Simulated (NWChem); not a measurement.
|  | SMILES | formula | geometry optimised at |
|---|---|---|---|
| A | B[SiH3] | BSiH5 | PBE0/def2-SVP |
| B | [Be]([F])[F] | BeF2 | PBE0-D3(BJ)/def2-TZVP |
| C | Br | HBr | PBE0/def2-SVP |
| D | [I][GaH2] | GaH2I | PBE0/def2-SVP |

Problem. Rank by vertical ionisation energy (ΔSCF), lowest first, as NWChem gives it at PBE/def2-TZVP; def2 core potentials past Kr.

Solution. D (9.44 eV), A (10.62 eV), C (11.70 eV), B (14.25 eV)
